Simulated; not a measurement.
`N[SiH](F)CO` + H₂S → `OC[SiH](F)S` + NH₃  (ligand exchange at the Si–N bond)

Gas-phase electronic energies from the program, PBE0-D4/def2-TZVP geometries. CCSD(T)/CBS is the MP2 limit (def2-TZVPP, def2-QZVPP) plus CCSD(T) − MP2 in def2-TZVPP, frozen cores. This one scheme is used for every species. DFT in def2-TZVPP. B3LYP here is the variant with VWN-RPA as its local correlation; programs differ in this. Each species was taken in one conformer, which may not be the lowest.

`N[SiH](F)CO`:

Z-matrix (Å, degrees):
```
Si
F 1 1.607
C 1 1.878 2 108.1
N 1 1.692 2 114.4 3 -118.7
H 1 1.482 2 104.6 3 120.3
O 3 1.423 1 107.8 2 -84.1
H 3 1.098 1 109.7 2 37.7
H 3 1.099 1 108.8 2 154.8
H 4 1.005 1 123.4 2 -67.2
H 4 1.008 1 118.6 2 85.0
H 6 0.960 3 108.9 1 179.4
```

H₂S:

```xyz
3

S    -0.594   -0.173   -0.035
H     0.220    0.522   -0.843
H     0.373   -0.349    0.878
```

`OC[SiH](F)S`:

```xyz
10

O    -0.085   -0.048   -1.676
C    -0.671    0.573   -0.536
Si    0.011   -0.188    1.043
F    -0.474   -1.719    1.014
S     2.120   -0.055    1.026
H    -0.383   -0.961   -1.710
H    -0.406    1.632   -0.584
H    -1.768    0.518   -0.563
H    -0.488    0.409    2.303
H     2.144   -0.162   -0.318
```

NH₃:

Cartesian coordinates in Å:
```
N 0.111 0.080 0.246
H 0.461 0.638 -0.523
H 0.325 -0.887 0.034
H -0.897 0.169 0.243
```

Task: Is it downhill or uphill in electronic energy at CCSD(T)/CBS, and by how much? (An estimate is asked.)

Result: The calculation gave: Uphill: ΔE = +3.8 kJ/mol.

Task: What do these levels give: PBE-D4, r2SCAN-D4, ωB97M-V, B2PLYP, r2SCAN, PBE0, B3LYP, SCS-MP2/def2-TZVPP, CCSD/def2-TZVPP, MP2/def2-QZVPP, HF/CBS(def2), MP2/CBS(def2)? (Best estimate.)

Result: Computed: PBE-D4 -9.1, r2SCAN-D4 -2.2, ωB97M-V 4.8, B2PLYP 6.7, r2SCAN -1.8, PBE0 -1.8, B3LYP 7.6, SCS-MP2/def2-TZVPP 7.5, CCSD/def2-TZVPP 9.7, MP2/def2-QZVPP 2.5, HF/CBS(def2) 21.9, MP2/CBS(def2) 1.2 kJ/mol.

Largest T1 diagnostic among the species: 0.012.

The D4 term adds −3.3 kJ/mol with B3LYP and −1.8 kJ/mol with PBE0; it sums over pairs of atoms, weighted by their polarisabilities, and B3LYP, whose exchange is more repulsive, gets the larger term. From PBE to PBE0 (25 % exact exchange), in def2-TZVPP and without D4, ΔE moves by +5.4 kJ/mol.

Wall-clock times of runs on species here (3 to 11 atoms): PBE0-D4/def2-TZVPP single point (4 runs), 0.25 to 2.9 s each; B97M-V/def2-TZVPP single point (3 runs), 0.55 to 3.4 s each; wB97M-V/def2-TZVPP single point (4 runs), 0.7 to 11 s each; PBE0-D4/def2-TZVP vibrational analysis (3 runs), 2.9 to 67 s each; PBE0-D4/def2-TZVP relaxation (4 runs), 0.6 to 36 s each; CCSD(T)/def2-TZVPP single point (4 runs), 0.3 s to 2.3 min each. They ran on 2 to 4 threads of various AMD EPYC and Arm Neoverse processors (where recorded). Some hosts were shared with other jobs. The program was a development build.
